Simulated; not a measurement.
Task: These are the eigenvalues of the occupied orbitals of an atom or ion with whole-number occupations (eV). Method: Dirac Kohn-Sham, PBE, spin-unpolarised, spherical densities, point nucleus; computed with a radial shooting solver on a logarithmic mesh with Libxc functionals.

1s1/2: -134493.4
2s1/2: -32287.21
2p1/2: -31600.46
2p3/2: -26950.86

Which element is it, and in what charge state? The configuration may be excited. Open shells, if any, are shared by 2j + 1.

Result: Z = 95, americium, charge +85: Am85+ in [Ne]. The list shows which subshells hold electrons but not how many an open one holds; the 1s level, -4942.5 hartree, gives Z - s = 99.4 by -(Z - s)^2/2, which with screening and relativity narrows Z to a few neighbours, and the depths of the outer levels then fix element, charge and occupations together.

The calculation behind this needed 0.05 s (wall time) on one thread (processor not recorded).
